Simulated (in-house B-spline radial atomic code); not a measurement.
Successive ionisation energies of francium; each step leads to the configuration of the next row (after the last: [Xe] 4f14 5d7). NIST's values go from ground level to ground level; the uncertainty of those that are theory runs from under 0.1 % in few-electron ions to several per cent in heavy many-electron ones. Computed with a B-spline radial code for spherical atoms: non-relativistic Hartree-Fock, average of the configuration, point nuclei.

This level leaves out relativity, spin-orbit splitting included, which matters for heavy ions.

| ion | configuration | ionisation energy (eV) | tabulated value (eV) | tabulated kind | computed minus tabulated (eV) | highest orbital | largest mean radius (bohr) |
| --- | --- | --- | --- | --- | --- | --- | --- |
| Fr | [Rn] 7s1 | 3.20 | 4.072741 | measured | -0.87 | 7s | 6.6297 |
| Fr+ | [Xe] 4f14 5d10 6s2 6p6 | 21.03 | 22.4 | semi-empirical | -1.37 | 6p | 2.3072 |
| Fr2+ | [Xe] 4f14 5d10 6s2 6p5 | 30.42 | 33.5 | semi-empirical | -3.08 | 6p | 2.2234 |
| Fr3+ | [Xe] 4f14 5d10 6s2 6p4 | 40.35 | 39.1 | tabulated theory | 1.25 | 6p | 2.1525 |
| Fr4+ | [Xe] 4f14 5d10 6s2 6p3 | 50.77 | 50 | tabulated theory | 0.77 | 6p | 2.0904 |
| Fr5+ | [Xe] 4f14 5d10 6s2 6p2 | 61.64 | 67 | tabulated theory | -5.36 | 6p | 2.0351 |
| Fr6+ | [Xe] 4f14 5d10 6s2 6p1 | 72.93 | 80 | tabulated theory | -7.07 | 6p | 1.9851 |
| Fr7+ | [Xe] 4f14 5d10 6s2 | 95.48 | 106 | tabulated theory | -10.52 | 6s | 1.7905 |
| Fr8+ | [Xe] 4f14 5d10 6s1 | 109.00 | 120 | tabulated theory | -11.00 | 6s | 1.7542 |
| Fr9+ | [Xe] 4f14 5d10 | 183.86 | 179 | tabulated theory | 4.86 | 5d | 0.99239 |
| Fr10+ | [Xe] 4f14 5d9 | 205.79 | 200 | tabulated theory | 5.79 | 5d | 0.97717 |
| Fr11+ | [Xe] 4f14 5d8 | 228.25 | 222.1 | tabulated theory | 6.15 | 5d | 0.96314 |

(1) Where is the largest jump?

(2) How far is this level of theory from the measured and semi-empirical values?

## Answers

(1) From Fr to Fr+, by a factor of 6.57 (3.1989 to 21.025 eV); the highest orbital goes from 7s to 6p.

(2) Over those 3 rows the differences run from -3.08 to -0.874 eV (mean absolute value 1.8 eV). The calculation leaves out relativity, correlation and, in open shells, the multiplet splittings that an average leaves out.

Timing: 13 timed runs behind this took 0.07 to 0.2 s of wall time each (median 0.11 s), on one thread (processor not recorded).
